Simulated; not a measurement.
Basis sets compared for Ge(NMe2)H3 (C2H9GeN). Total charge 0; singlet. Geometry PBE-D4/def2-SVP. The program on 2 threads of Intel Xeon Platinum 8259CL on a shared host; times are rough, and most runs start from earlier orbitals.

Cartesian coordinates in Å:
```
C -0.727 0.806 -1.020
C 1.260 0.703 0.368
Ge -0.559 -1.453 0.694
N -0.113 0.277 0.182
H -0.704 1.920 -1.006
H -1.792 0.500 -1.083
H -0.226 0.485 -1.971
H 1.663 0.322 1.329
H 1.958 0.372 -0.446
H 1.316 1.816 0.405
H -2.107 -1.537 0.658
H -0.003 -1.646 2.127
H 0.034 -2.564 -0.238
```

Another isomer (singlet) lies 0.59 eV lower at PBE0-D4/def2-TZVP; other spin states weren't run for this one.

Binding counts from free atoms (C triplet, Ge triplet, N quartet, H doublet) in the same basis, without a counterpoise term.

| level | functions | energy (Eh) | HOMO (eV) | LUMO (eV) | binding per atom (eV) | wall time |
| --- | --- | --- | --- | --- | --- | --- |
| PBE-D4/def2-SVP | 119 | -2212.5021 | -4.75 | 0.01 | 3.57 | 1.9 s |
| PBE0-D4/def2-SVP | 119 | -2212.5819 | -6.09 | 0.87 | 3.52 | 2.5 s |

**Question.** Estimate the rows for PBE-D4/def2-TZVP (with forces), PBE0-D4/def2-TZVP.

**Answer.** 
| level | functions | energy (Eh) | HOMO (eV) | LUMO (eV) | binding per atom (eV) | wall time |
| --- | --- | --- | --- | --- | --- | --- |
| PBE-D4/def2-TZVP (with forces) | 195 | -2212.9151 | -4.90 | -0.28 | 3.54 | 7 s |
| PBE0-D4/def2-TZVP | 195 | -2212.9900 | -6.20 | 0.55 | 3.50 | 7 s |
